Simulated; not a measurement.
Species: Sg III. Configuration: [Rn] 5f14 6d1 7s1 7p2 (not the ground configuration).

Calculated with a radial shooting solver on a logarithmic mesh with Libxc functionals: scalar-relativistic Kohn-Sham, PBEsol, spin-unpolarised, spherical densities, finite nucleus; Fermi nuclear charge, rms radius 5.97 fm (estimated from 0.836 A^(1/3) + 0.57 fm).

Energy parts (hartree):
part                        energy
total                  -40443.7425
kinetic                 51228.6578
electron-nucleus      -105642.2488
Hartree                 14574.1031
exchange-correlation     -604.2548

Orbitals (lengths in bohr, moments of r in powers of bohr; <r^-3> diverges for s and p1/2):
| orbital | occ. | eigenvalue (hartree) | <r^-3> |
|---|---|---|---|
| 1s | 2 | -6088.463 | - |
| 2s | 2 | -1207.621 | - |
| 2p | 6 | -941.7174 | 89180 |
| 3s | 2 | -319.0444 | - |
| 3p | 6 | -247.4429 | 22910 |
| 3d | 10 | -198.6580 | 2178 |
| 4s | 2 | -88.68645 | - |
| 4p | 6 | -65.45187 | 6479 |
| 4d | 10 | -46.86519 | 576.1 |
| 4f | 14 | -28.81278 | 134.5 |
| 5s | 2 | -22.22932 | - |
| 5p | 6 | -14.62635 | 1765 |
| 5d | 10 | -8.05895 | 134.7 |
| 6s | 2 | -4.28677 | - |
| 6p | 6 | -2.41197 | 305.7 |
| 5f | 14 | -2.04897 | 19.88 |
| 7s | 1 | -0.94458 | - |
| 6d | 1 | -0.94222 | 13.20 |
| 7p | 2 | -0.58673 | 44.20 |

The highest occupied level is 7p at -15.966 eV. Summed over all electrons, <r^2> = 73.88 bohr^2, which gives a Langevin (diamagnetic) susceptibility term of -58.5 x 10^-6 cm^3/mol. The electron density at the nucleus is 2.338e+07 e/bohr^3 (large components only).

Timing: the run behind this needed 0.11 s of wall time on one thread (processor not recorded).
